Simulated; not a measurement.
The same silylene extrusion along the group O, S, Se.

Calculated with an electronic-structure code (gas phase, PBE0-D4/def2-TZVP geometries, no zero-point term in ΔE). CCSD(T)/CBS is the MP2 limit (def2-TZVPP, def2-QZVPP) plus CCSD(T) − MP2 in def2-TZVPP, frozen cores. This one scheme is used for every species. DFT in def2-TZVPP. B3LYP here is the variant with VWN-RPA as its local correlation; programs differ in this. For Se outer-core shells are correlated without core-valence functions, which leaves a few kJ/mol of doubt a bond. Scalar relativity is left out up to krypton. Each species was taken in one conformer, which may not be the lowest.

| reaction | CCSD(T)/CBS(def2) (kcal/mol) |
| --- | --- |
| `BO[SiH2]C` → `BO` + `C[SiH]` | 77.5 |
| `BS[SiH2]C` → `BS` + `C[SiH]` | ? |
| `B[Se][SiH2]C` → `B[SeH]` + `C[SiH]` | 71.1 |

Task: Fill in the missing values. (An estimate is asked.)

Result: the program gave: `BS[SiH2]C` → `BS` + `C[SiH]`: +69.2 kcal/mol.

Largest T1 diagnostic: 0.015, for `BS`.

Wall-clock times of runs on species here: CCSD(T)/def2-QZVPP single point (4 runs), 12 s to 3.9 min each. They ran on 2 threads of AMD EPYC 7R13 (where recorded). Some shared hosts; development build.
